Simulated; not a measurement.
Harmonic frequencies (cm⁻¹) at PBE0-D4/def2-TZVP from the program: 57, 90, 91, 116, 163, 238, 245, 320, 323, 330, 554, 688, 734, 738, 754, 754, 1109, 1178, 1202, 1477, 1496, 1498, 2190, 3035, 3107, 3138, 3464.

Each molecule was computed in one conformer, which needn't be the lowest.

Which molecule is it?
A. `[CH3][Ge]([NH2])([Cl])[Cl]`
B. `[CH3][Ge]([CH3])([OH])[F]`
C. `C#[C][Ge]([F])([F])[O]C`
D. `[CH3][Ge]([F])([F])[C]#N`

C.

Wall-clock times of runs on species here: PBE0-D4/def2-TZVP vibrational analysis (4 runs), 98 s to 3.1 min each. They ran on 2 to 4 threads of various AMD EPYC and Arm Neoverse processors (where recorded), plus one NVIDIA H100 GPU for 2 of the runs. Some shared hosts and GPUs; development build.
